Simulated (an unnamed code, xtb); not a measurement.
A geometry optimisation of CHBrFSi− with r2SCAN-D4/def2-SVPD

The starting geometry of this gas-phase singlet has its atoms placed at random.

```yaml
atoms:
  - { symbol: C, position_ang: [0.4413, -0.0648, 0.4601] }
  - { symbol: Br, position_ang: [-0.8967, -1.1788, -0.3198] }
  - { symbol: F, position_ang: [-0.5772, 0.7061, 1.3893] }
  - { symbol: Si, position_ang: [-1.2460, 1.3241, -0.6925] }
  - { symbol: H, position_ang: [0.3421, 0.8263, -0.5430] }
```

Problem. Guess where an optimisation with r2SCAN-D4/def2-SVPD ends from this start.

Solution. It ends as `F/C=[Si-]\Br`. Contacts that open: C1–Br2 (1.91 → 3.25 Å), Si4–H5 (1.67 → 2.50 Å). Contacts that close: C1–F3 (1.58 → 1.39 Å), C1–Si4 (2.47 → 1.77 Å), C1–H5 (1.35 → 1.10 Å).

The energy falls by 6.58 eV over 25 steps:

```
step  E − E(last) (eV)
   1             6.581
   4             5.061
   6             4.950
   9             4.119
  12             2.380
  14             2.012
  17             0.671
  20             0.097
  22             0.027
  25             0.000
```

Final geometry (Å):

```yaml
atoms:
  - { symbol: C, position_ang: [-0.0155, 0.8626, 0.3066] }
  - { symbol: Br, position_ang: [-1.7467, -1.6986, -0.6899] }
  - { symbol: F, position_ang: [-0.1287, 0.2931, 1.5670] }
  - { symbol: Si, position_ang: [-0.6111, 0.3574, -1.2811] }
  - { symbol: H, position_ang: [0.5655, 1.7985, 0.3916] }
```

From the same start GFN2-xTB ends elsewhere, in pieces: CHBrF + Si.

From so rough a start the end depends on the optimiser's path, so another program may land elsewhere. No frequencies were run, so the end isn't proven a minimum. Run with the unnamed code, 73 s on 2 threads of Arm Neoverse V2, with other jobs on the host.
